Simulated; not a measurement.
The numbers below are computed, except where a source is named.
Cf, configuration [Rn] 5f10 7s1 7p1 (not the ground configuration).

Code: a radial shooting solver on a logarithmic mesh with Libxc functionals. Model: scalar-relativistic Kohn-Sham, BLYP, spin-unpolarised, spherical densities, finite nucleus; Fermi nuclear charge, rms radius 5.84 fm (estimated from 0.836 A^(1/3) + 0.57 fm).

Energy parts (eV):
| part | energy |
|---|---|
| total | -895640.43 |
| kinetic | 1082657.66 |
| electron-nucleus | -2294110.92 |
| Hartree | 330264.67 |
| exchange-correlation | -14451.85 |

Orbitals (lengths in bohr, moments of r in powers of bohr; r(90%) holds 90 % of the orbital's charge):
1s: occ. 2; eigenvalue (eV) -135498.4; <r> 0.01240; r(90%) 0.0231
2s: occ. 2; eigenvalue (eV) -25971.53; <r> 0.05199; r(90%) 0.0815
2p: occ. 6; eigenvalue (eV) -21071.99; <r> 0.04935; r(90%) 0.0809
3s: occ. 2; eigenvalue (eV) -6689.053; <r> 0.1343; r(90%) 0.198
3p: occ. 6; eigenvalue (eV) -5348.542; <r> 0.1400; r(90%) 0.210
3d: occ. 10; eigenvalue (eV) -4294.531; <r> 0.1278; r(90%) 0.198
4s: occ. 2; eigenvalue (eV) -1765.846; <r> 0.2890; r(90%) 0.413
4p: occ. 6; eigenvalue (eV) -1329.004; <r> 0.3140; r(90%) 0.453
4d: occ. 10; eigenvalue (eV) -927.7768; <r> 0.3247; r(90%) 0.479
4f: occ. 14; eigenvalue (eV) -516.8093; <r> 0.3156; r(90%) 0.485
5s: occ. 2; eigenvalue (eV) -403.0378; <r> 0.5893; r(90%) 0.830
5p: occ. 6; eigenvalue (eV) -263.8203; <r> 0.6669; r(90%) 0.947
5d: occ. 10; eigenvalue (eV) -128.0182; <r> 0.7731; r(90%) 1.12
6s: occ. 2; eigenvalue (eV) -57.7245; <r> 1.303; r(90%) 1.86
6p: occ. 6; eigenvalue (eV) -25.7782; <r> 1.658; r(90%) 2.41
5f: occ. 10; eigenvalue (eV) -5.6556; <r> 1.199; r(90%) 1.96
7s: occ. 1; eigenvalue (eV) -5.0288; <r> 3.776; r(90%) 5.58
7p: occ. 1; eigenvalue (eV) -1.5147; <r> 5.953; r(90%) 9.01

The highest occupied level is 7p at -1.515 eV. Summed over all electrons, <r^2> = 112.4 bohr^2, which gives a Langevin (diamagnetic) susceptibility term of -89 x 10^-6 cm^3/mol.

Timing: the run behind this took 0.25 s (wall time) on one thread (processor not recorded).
